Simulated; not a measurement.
A run on CH₂NOSb (`O=[C]1[NH][SbH]1`) with other settings.

```yaml
crystal:
  periodic: [false, false, false]
  atoms:
    - {symbol: O, position_ang: [-0.771637, -1.894204, -0.970680]}
    - {symbol: C, position_ang: [-0.118348, -0.821470, -0.542202]}
    - {symbol: N, position_ang: [0.811865, -0.306401, 0.449853]}
    - {symbol: Sb, position_ang: [0.309852, 1.673544, -0.731787]}
    - {symbol: H, position_ang: [1.087652, -0.781354, 1.444095]}
    - {symbol: H, position_ang: [-1.272121, 2.058093, 0.298977]}
basis:
  gaussian: {orbitals: def2-SVPD, fitting: {mean_field: cc-pVTZ-jkfit}}
hamiltonian: {xc: {name: revPBE}}
accuracy: high
```

```sh
$ dft run in.yaml --threads 2 --pin off --events-out ev --progress --plain --max-ram 4352MiB
```

Output, abridged:

```
Functional definition: revPBE
Error: <dir> the basis set cc-pVTZ-JKFIT has no functions for Sb
```
